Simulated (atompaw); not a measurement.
**Pseudopotential generation for arsenic: PAW (atompaw), PBE, scalar-relativistic.**

- Element: As
- Generator: atompaw 4.2.0.5
- Type: PAW
- Functional: PBE
- Relativity: scalar-relativistic
- Frozen core: [Ar]
- Valence charge: 15
- Reference configuration: 3d10 4s1.75 4p3.25
- Partial waves: 4s (bound): rc 2.40 bohr; 4s channel at 0.75 Ry: rc 1.70 bohr; 4p (bound): rc 2.40 bohr; 4p channel at 0.15 Ry: rc 2.40 bohr; 3d (bound): rc 0.75 bohr; 3d channel at -0.95 Ry: rc 0.75 bohr
- Local potential: ultrasoft scheme with l = 3 at 0.5 Ry, radius 2.05 bohr
- Core correction: smooth core density matched at 1.45 bohr
- Augmentation charge: besselshape compensation charge, radius 2.10 bohr; PAW radius 2.40 bohr; waves and projectors: custom rrkj gramschmidtortho

All-electron outer shells of the reference configuration (PBE, scalar-relativistic, ld1.x):

| shell | level (eV) | outermost node (bohr) | outermost maximum (bohr) |
| --- | --- | --- | --- |
| 3s | -190.74 | 0.25 | 0.52 |
| 3p | -134.11 | 0.22 | 0.52 |
| 3d | -41.07 | – | 0.47 |
| 4s | -14.72 | 0.73 | 1.61 |
| 4p | -5.36 | 0.78 | 1.97 |

Calculated quality:

```
Cutoffs needed                                           : 300 Ry and over 300 Ry (the cutoffs (Ry, on a coarse ladder) from which the occupation-weighted sum of valence levels, in a spherical-Bessel basis at the reference potential, stays within 10 and 1 mRy of its value at 400 Ry)
Ghost test                                               : no extra level below or beside the all-electron valence levels (s, p, d, f tested) (spherical-Bessel basis up to 400 Ry, 20 bohr box)
Lowest eigenvalue of the overlap operator                : 0.60 (s channel)
Overlap eigenvalues printed by atompaw (projector basis) : 0.1, 0.203, 1.5, 2.17, 2.78, 172
Share of each valence orbital outside the PAW sphere     : 4s 23 %, 4p 48 %, 3d 0 %
```

Generation and tests took about 7.7 s on one core of a shared server CPU.
